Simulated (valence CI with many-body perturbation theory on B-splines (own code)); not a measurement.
Values are calculated unless marked as measured or tabulated.
## Hyperfine factors and g values of Db⁹⁸⁺

Method: relativistic CI+MBPT: five valence electrons over a frozen Dirac-Fock core [He], a basis of 11 s, 11 p, 10 d, 8 f, 5 g, 2 h functions for each j, with the one-electron correlation potential Σ1, the two-electron term Σ2, the three-electron term Σ3, Breit, model QED; selected CI, second order for the rest, scaled by the run's own slope (own B-spline code, finite nucleus).

No measured spectrum was set against this ion. As an estimate, large intervals hold to a few tenths of a per cent, small ones and those within an open d or f shell to about a per cent. Among the levels kept, up to 6500 cm⁻¹ of a level comes from second order outside the variational space, and about a tenth of that is noise between levels of different J, which matters for small intervals.

A/g_I is the dipole constant over the nuclear g factor μ/I (μ in nuclear magnetons, uniformly magnetised nucleus), B/Q the quadrupole constant per barn. Both hold the static response of the core; the bare values leave it out. Large factors of s and p1/2 electrons are usually good to 5 to 10 %; those of open d and f shells near neutrality can be off by tens of per cent, and small factors of p3/2, d and f electrons come from cancelling terms and can be off by a factor of two or in sign, in half-filled shells by more. B is blank for J = 1/2, where it vanishes, and for nearly pure S terms. Energies count from the lowest level.

Levels are named by their leading jj configuration (3d3/2^4 stands for four electrons in 3d with j = 3/2), which in mixed levels can hold well under half, so a name can repeat and another be missing. Letters in brackets count levels of one name in rising energy.

```
                             Level  E (eV)      g  A/g_I (MHz)  A/g_I bare  B/Q (MHz/b)  B/Q bare
        (2s^2 2p1/2^2 2p3/2) J=3/2       0  1.263      2660000     2710000      5680000   5680000
        (2s^2 2p1/2 2p3/2^2) J=3/2    7789  1.401     -9080000    -9000000       131000    132000
        (2s^2 2p1/2 2p3/2^2) J=5/2    7804  1.116     1.44e+07    1.45e+07       -10800    -10800
        (2s^2 2p1/2 2p3/2^2) J=1/2    7905  0.547     6.15e+07    6.14e+07                       
        (2s 2p1/2^2 2p3/2^2) J=5/2    8399  1.388     3.41e+07    3.39e+07       312000    312000
        (2s 2p1/2^2 2p3/2^2) J=1/2    8580  1.900     1.60e+08    1.59e+08                       
        (2s 2p1/2^2 2p3/2^2) J=3/2    8583  1.133    -2.89e+07   -2.85e+07      -265000   -265000
              (2s^2 2p3/2^3) J=3/2   15739  1.255      2700000     2750000     -5840000  -5850000
      (2s 2p1/2 2p3/2^3) J=3/2 [a]   16253  1.562     3.36e+07    3.33e+07     -4440000  -4450000
          (2s 2p1/2 2p3/2^3) J=5/2   16293  1.239     4.61e+07    4.58e+07     -6070000  -6080000
      (2s 2p1/2 2p3/2^3) J=3/2 [b]   16426  0.944       633000      857000     -2200000  -2200000
          (2s 2p1/2 2p3/2^3) J=1/2   16427  1.296    -6.99e+07   -6.91e+07                       
           (2p1/2^2 2p3/2^3) J=3/2   17101  1.259      2550000     2670000     -5730000  -5730000
           (2s^2 2p1/2^2 3s) J=1/2   17114  1.958     4.62e+07    4.59e+07                       
        (2s^2 2p1/2^2 3p1/2) J=1/2   17300  0.617     1.89e+07    1.88e+07                       
        (2s^2 2p1/2^2 3p3/2) J=3/2   19611  1.302       834000      855000      1870000   1870000
        (2s^2 2p1/2^2 3d3/2) J=3/2   19746  0.766       472000      472000       346000    347000
        (2s^2 2p1/2^2 3d5/2) J=5/2   20246  1.170       155000      155000       326000    327000
                (2s 2p3/2^4) J=1/2   24291  1.868     1.62e+08    1.60e+08                       
   (2s^2 2p1/2 2p3/2 3s) J=3/2 [a]   24949  1.619      4870000     4830000      3760000   3770000
             (2p1/2 2p3/2^4) J=1/2   24961  0.547     6.19e+07    6.17e+07                       
       (2s^2 2p1/2 2p3/2 3s) J=5/2   24963  1.257     2.33e+07    2.32e+07      5660000   5670000
       (2s^2 2p1/2 2p3/2 3s) J=1/2   24966  1.262    -3.15e+07   -3.13e+07                       
   (2s^2 2p1/2 2p3/2 3s) J=3/2 [b]   24976  0.897     1.42e+07    1.43e+07      3160000   3160000
    (2s^2 2p1/2 2p3/2 3p1/2) J=1/2   25127  1.705    -2.24e+07   -2.23e+07                       
(2s^2 2p1/2 2p3/2 3p1/2) J=3/2 [a]   25131  1.081     1.13e+07    1.13e+07      1120000   1120000
    (2s^2 2p1/2 2p3/2 3p1/2) J=5/2   25138  0.991     1.78e+07    1.78e+07      5640000   5650000
(2s^2 2p1/2 2p3/2 3p1/2) J=3/2 [b]   25235  1.258      4250000     4290000      5730000   5740000
       (2s 2p1/2^2 2p3/2 3s) J=5/2   25498  1.530     4.30e+07    4.27e+07      5730000   5740000
           (2s^2 2p1/2^2 4s) J=1/2   25520  1.977     1.85e+07    1.84e+07                       
   (2s 2p1/2^2 2p3/2 3s) J=3/2 [a]   25550  1.359     4.80e+07    4.76e+07      2930000   2930000
        (2s^2 2p1/2^2 4p1/2) J=1/2   25591  0.644      5920000     5920000                       
       (2s 2p1/2^2 2p3/2 3s) J=1/2   25663  0.803    -6.28e+07   -6.21e+07                       
   (2s 2p1/2^2 2p3/2 3s) J=3/2 [b]   25682  1.339    -1.60e+07   -1.57e+07      4140000   4150000
    (2s 2p1/2^2 2p3/2 3p1/2) J=5/2   25693  1.264     3.75e+07    3.72e+07      5680000   5680000
(2s 2p1/2^2 2p3/2 3p1/2) J=3/2 [a]   25699  1.587     4.74e+07    4.71e+07      3930000   3930000
(2s 2p1/2^2 2p3/2 3p1/2) J=3/2 [b]   25844  0.934    -1.89e+07   -1.86e+07      3100000   3100000
    (2s 2p1/2^2 2p3/2 3p1/2) J=1/2   25844  1.251    -5.54e+07   -5.47e+07                       
        (2s^2 2p1/2^2 4p3/2) J=3/2   26547  1.316       369000      378000       817000    817000
        (2s^2 2p1/2^2 4d3/2) J=3/2   26599  0.781       203000      203000       162000    163000
```

Run time: a run of the calculation behind this took 1.9 min of wall time on one thread of Arm Neoverse V1. The host was shared with other jobs, which can slow a run.
